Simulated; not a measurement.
Reactions of `[GeH3][SiH2][GeH2][GeH3]`.

Computed with an electronic-structure code on PBE0-D4/def2-TZVP structures; ΔE is electronic, products minus reactants. CBS: MP2 limit from def2 TZ/QZ plus the TZ coupled-cluster correction, frozen cores. This one scheme is used for every species, atoms too. No spin–orbit coupling; open shells (•) take unrestricted orbitals. Spin–orbit coupling would lower the free atoms: a little for Si; clearly for Ge. For Ge outer-core shells are correlated without core-valence functions, so the limit isn't a true one: a few kJ/mol of doubt a bond, and 10 to 20 or more in all where bonds break to atoms. Scalar relativity is left out up to krypton. Each species was taken in one conformer, which may not be the lowest.

```json
{"reaction": "`[GeH3][SiH2][GeH2][GeH3]` + H₂ → `[GeH3][SiH2][GeH3]` + GeH₄", "HF/CBS(def2) (eV)": "-0.16"}
{"reaction": "`[GeH3][SiH2][GeH2][GeH3]` + `NO` → `N[SiH2][GeH3]` + `[OH][GeH2][GeH3]`", "HF/CBS(def2) (eV)": "-3.01"}
{"reaction": "`[GeH3][SiH2][GeH2][GeH3]` + `CB(Cl)Cl` → `[CH3][GeH2][GeH3]` + `ClB(Cl)[SiH2][GeH3]`", "HF/CBS(def2) (eV)": "0.68"}
{"reaction": "`[GeH3][SiH2][GeH2][GeH3]` + HCl → `[Cl][GeH2][GeH3]` + `[SiH3][GeH3]`", "HF/CBS(def2) (eV)": "-0.78"}
{"reaction": "`[GeH3][SiH2][GeH2][GeH3]` + `[SiH3][SiH2][SiH2][GeH3]` → `[GeH3][SiH2][GeH2][SiH2][GeH3]` + `[SiH3][SiH2][GeH3]`", "HF/CBS(def2) (eV)": "0.03"}
{"reaction": "`[GeH3][SiH2][GeH2][GeH3]` → 3 Ge• + 10 H• + Si•", "HF/CBS(def2) (eV)": "28.72"}
{"reaction": "`[GeH3][SiH2][GeH2][GeH3]` + `[SiH3][SiH2][SiH2][GeH3]` → `[GeH3][SiH2][SiH2][SiH2][GeH2][GeH3]` + `[SiH3][GeH3]`", "HF/CBS(def2) (eV)": "0.07"}
{"reaction": "`[GeH3][SiH2][GeH2][GeH3]` + `[SiH3][SiH3]` → `[SiH3][SiH2][GeH2][SiH2][GeH3]` + GeH₄", "HF/CBS(def2) (eV)": "0.18"}
{"reaction": "`[GeH3][SiH2][GeH2][GeH3]` + `[OH][GeH2][SiH2][SiH3]` → `[OH][GeH2][GeH3]` + `[SiH3][SiH2][GeH2][SiH2][GeH3]`", "HF/CBS(def2) (eV)": "0.02"}
{"reaction": "`[GeH3][SiH2][GeH2][GeH3]` + `[SiH3][GeH2][SiH2][SiH2][GeH3]` → `[SiH3][GeH2][SiH2][GeH2][SiH2][GeH3]` + `[GeH3][SiH2][GeH3]`", "HF/CBS(def2) (eV)": "0.05"}
```

**Question.** Give the CCSD(T)/CBS values in the same order. (Estimate.)

**Answer.** Computed: 0.22, -2.67, 0.66, -0.39, -0.03, 38.95, -0.06, 0.07, -0.02, -0.02 eV.

Largest T1 diagnostic: 0.013, for `[SiH3][SiH2][SiH2][GeH3]`.

Wall-clock times of runs on species here (2 to 20 atoms): PBE0-D4/def2-TZVP relaxation (22 runs), 0.15 to 91 s each on 2 to 8 threads, plus one NVIDIA H100 GPU for 7 of the runs; PBE0-D4/def2-TZVP vibrational analysis (16 runs), 0.15 s to 5.2 min each on 2 to 8 threads, plus one NVIDIA H100 GPU for one of the runs. They ran on various AMD EPYC, Arm Neoverse and Intel Xeon processors (where recorded). Some hosts and some GPUs were shared with other jobs. The program was a development build.
